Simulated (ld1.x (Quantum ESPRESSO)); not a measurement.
**Pseudopotential generation for Tm (Z = 69): TM, PBE, fully relativistic.**

```json
{
 "Element": "thulium (Tm)",
 "Generator": "ld1.x (Quantum ESPRESSO) 7.5",
 "Type": "norm-conserving Troullier–Martins (Kleinman–Bylander form)",
 "Functional": "PBE",
 "Relativity": "fully relativistic",
 "Frozen core": "[Kr] 4d10 4f13",
 "Valence charge": "10",
 "Reference configuration": "5s2 5p6 5d0 6s0 6p0 (charge +2)",
 "Partial waves": "5s (bound): rc 1.75 bohr; 5p (bound): rc 1.55 bohr; 5d (bound, empty): rc 3.40 bohr",
 "Local potential": "the d channel",
 "Core correction": "none"
}
```

Open shells are filled in proportion to 2j + 1 (rel_dist='average').

Q: Estimate the cutoffs (Ry, on a coarse ladder) from which the occupation-weighted sum of valence levels, in a spherical-Bessel basis at the reference potential, stays within 10 and 1 mRy of its value at 400 Ry.

A: 70 Ry and 90 Ry.

Q: Does the potential have ghost states?

A: No extra level below or beside the all-electron valence levels (s, p1/2, p3/2, d3/2, d5/2, f tested).

Q: Which valence shell sets the plane-wave cutoff?

A: 5p: its level needs 70 Ry to come within 1 mRy, against 55 Ry for 5s.

Its largest configuration-test error is +4296 meV (5s2 5p6 5d0 6s2 6p0), which is poor. 1 of 7 tests not solved or not reliable. Not counted: 5s1 5p6 5d0 6s2 6p0 (solver errors, printed error -464 eV).

The run behind this needed 3.6 s on one thread (processor not recorded).
